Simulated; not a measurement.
A made-up structure of C2H4SSi, singlet:

C1  (-0.684, 1.022, -0.126)
Si2  (-0.341, -0.796, 0.207)
C3  (1.298, -1.266, -0.228)
S4  (2.567, -1.885, -0.855)
H5  (-1.762, 1.195, -0.164)
H6  (-0.255, 1.659, 0.649)
H7  (3.554, -2.818, -0.929)
H8  (-0.560, -1.235, 1.610)
(Å)

It is relaxed with PBE-D4/def2-SVP and then PBE0-D4/def2-TZVP. Atoms count as bonded within 1.22 times the sum of their covalent radii (H–H: 0.88 Å). The end point is not checked to be a true minimum.

(1) Does its bonding change? (Judge from chemistry; the calculation decides.)

## Answers

(1) By the calculation: No: no bond forms or breaks.

Where it ends: The first stage lowers the energy by 4.06 eV in 22 steps. It ends as C₂H₄SSi ([CH2][SiH][C][SH]):
C1  (-0.750, 0.855, 0.220)
Si2  (0.185, -0.575, 0.129)
C3  (1.891, -0.492, -0.464)
S4  (2.837, -1.788, -0.580)
H5  (-1.778, 0.880, 0.565)
H6  (-0.325, 1.808, -0.076)
H7  (2.145, -2.922, -0.164)
H8  (-0.388, -1.889, 0.533)
(Å)

Labels in which every atom is bracketed show which atoms are joined, not bond orders.

For scale, one of the runs: PBE0-D4/def2-TZVP relaxation, 160 basis functions, launched by `dft run in.yaml --threads 2 --pin off --events-out ev --progress --plain --max-ram 4352MiB`. The run took about 29 s on 2 CPU threads of an Arm Neoverse V2 (shared host).
